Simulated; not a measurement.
The lowest singlet and triplet of C5H5 (SMILES C1=C[CH+]C=C1); geometries from B3LYP-D3(BJ)/def2-TZVP, each state relaxed from the structure named, with no frequency check.
Singlet at the triplet's geometry (charge 1, multiplicity 1):
```xyz
10

C     -0.490    -1.085     0.206
C     -1.199     0.106    -0.103
C     -0.252     1.150    -0.270
C      1.044     0.605    -0.064
C      0.897    -0.776     0.231
H     -0.927    -2.055     0.391
H     -2.271     0.200    -0.195
H     -0.477     2.179    -0.512
H      1.977     1.147    -0.121
H      1.698    -1.470     0.437
```

A positive gap puts the triplet lower; no zero-point energy. R- takes a restricted singlet. U- takes an unrestricted singlet (broken symmetry where lower, unprojected). The triplet is unrestricted in single-reference levels. Active spaces average the two states.

Frozen-core correlation.

Run with Gaussian orbitals.

### Question
One of these levels gives 25.03 kcal/mol for the gap E(singlet) − E(triplet), vertical, at the triplet's geometry. Which one is it?
A) R-PBE/def2-TZVPP
B) SC-NEVPT2 on SA-CASSCF(4,5)/cc-pVDZ
C) R-SCS-MP2/cc-pVTZ
D) U-SVWN5/def2-TZVPP (spin-contaminated)

### Answer
A, R-PBE/def2-TZVPP. The others give 4.66 (U-SVWN5/def2-TZVPP (spin-contaminated)), 21.22 (R-SCS-MP2/cc-pVTZ), 15.11 (SC-NEVPT2 on SA-CASSCF(4,5)/cc-pVDZ)

Doubts at one or more of the structures used: a restricted determinant that unrestricted orbitals would lower (R-PBE/def2-TZVPP, R-SCS-MP2/cc-pVTZ).
